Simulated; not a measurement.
C3H10AlN (`C[CH](C)[AlH][NH2]`), relaxed with RKS PBE0-D4/def2-TZVP from a PBE-D4/def2-SVP geometry. The force threshold is 0.005 eV/Å; the program also tests the step.

The species carries charge 0 and has multiplicity 1.

Start:

```xyz
15

C     1.061    0.656   -0.891
C     0.423   -0.578   -0.231
C     1.242   -1.067    0.979
Al   -1.486   -0.306    0.254
N    -2.289    1.226   -0.201
H     1.078    1.528   -0.202
H     2.117    0.467   -1.191
H     0.516    0.973   -1.805
H     0.412   -1.405   -0.983
H     1.301   -0.295    1.777
H     0.811   -1.980    1.441
H     2.292   -1.309    0.695
H    -2.370   -1.376    1.055
H    -3.260    1.467    0.009
H    -1.847    1.999   -0.705
```

```tsv
step	energy (eV)	largest force (eV/Å)	largest move (Å)
1	-11355.3435	0.595	0.000
2	-11355.3951	0.166	0.027
3	-11355.3999	0.030	0.027
4	-11355.4001	0.008	0.015
5	-11355.4001	0.012	0.013
6	-11355.4002	0.006	0.006
7	-11355.4002	0.006	0.006
8	-11355.4002	0.006	0.010
9	-11355.4002	0.004	0.007
```

End:

```xyz
15

C     1.056    0.641   -0.893
C     0.414   -0.577   -0.234
C     1.229   -1.046    0.974
Al   -1.477   -0.301    0.238
N    -2.271    1.225   -0.181
H     1.071    1.502   -0.216
H     2.098    0.443   -1.176
H     0.527    0.950   -1.799
H     0.418   -1.399   -0.967
H     1.284   -0.271    1.747
H     0.804   -1.940    1.441
H     2.262   -1.284    0.693
H    -2.354   -1.386    1.001
H    -3.230    1.448    0.027
H    -1.831    1.995   -0.658
```

It took 37 s on 2 threads of an AMD EPYC 7R13 on a shared host and a share of an NVIDIA H100 80 GB, with 0.85 GiB of host memory at the peak.
